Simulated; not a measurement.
Values are calculated unless marked as measured or tabulated.
Xe2+, configuration [Kr] 4d10 5s2 5p4 (the NIST ground configuration).

Code: a radial shooting solver on a logarithmic mesh with Libxc functionals. Model: Dirac Kohn-Sham, PBE, spin-unpolarised, spherical densities, finite nucleus; open shells fill j = l - 1/2 first; Fermi nuclear charge, rms radius 4.7859 fm.

Energy parts (eV):
| part | energy |
|---|---|
| total | -202691.635 |
| kinetic | 215328.734 |
| electron-nucleus | -491773.033 |
| Hartree | 78828.546 |
| exchange-correlation | -5075.882 |

Orbitals (lengths in bohr, moments of r in powers of bohr; <r^-3> diverges for s and p1/2; r(max) is where P^2 peaks; r(90%) holds 90 % of the orbital's charge):
orbital  occ.  eigenvalue (eV)   <1/r>   r(max)  r(90%)  <r^-3>
1s1/2       2        -34365.70   58.11  0.01715  0.0480       -
2s1/2       2        -5364.539   13.59  0.09710   0.177       -
2p1/2       2        -5041.451   13.57  0.07439   0.158       -
2p3/2       4        -4716.817   12.47  0.07927   0.166    5569
3s1/2       2        -1114.219   4.859   0.2791   0.450       -
3p1/2       2        -979.9030   4.770   0.2656   0.445       -
3p3/2       4        -918.2407   4.499   0.2764   0.462    1082
3d3/2       4        -681.8804   4.355   0.2242   0.438   174.0
3d5/2       6        -668.8488   4.286   0.2272   0.443   160.4
4s1/2       2        -218.3715   1.967   0.6614    1.03       -
4p1/2       2        -170.8100   1.859   0.6772    1.09       -
4p3/2       4        -158.5066   1.771   0.7013    1.13   216.3
4d3/2       4         -81.5524   1.529   0.7434    1.32   27.18
4d5/2       6         -79.5607   1.507   0.7518    1.33   24.82
5s1/2       2         -39.1406  0.7341    1.601    2.58       -
5p1/2       2         -27.5758  0.6363    1.788    2.98       -
5p3/2       2         -26.0424  0.6091    1.858    3.09   26.88
6s1/2       0         -11.4256  0.3059    3.899    5.93       -

The highest occupied level is 5p3/2 at -26.042 eV. For comparison, the ionisation energy in NIST's Atomic Spectra Database is 31.05 eV (semi-empirical). In exact Kohn-Sham theory the highest level is minus the ionisation energy, but local and semilocal functionals leave it too shallow, through self-interaction and a potential that decays too fast; potentials with the right tail come closer. The density falls to 0.001 e/bohr^3 at r = 3.86 bohr. Summed over all electrons, <r^2> = 42.71 bohr^2, which gives a Langevin (diamagnetic) susceptibility term of -33.8 x 10^-6 cm^3/mol.

Beside tabulated values, note that spin-unpolarised runs miss the spin-polarisation part of the exchange energy of open shells.

Run time: the calculation behind this took 0.15 s of wall time on one thread (processor not recorded).
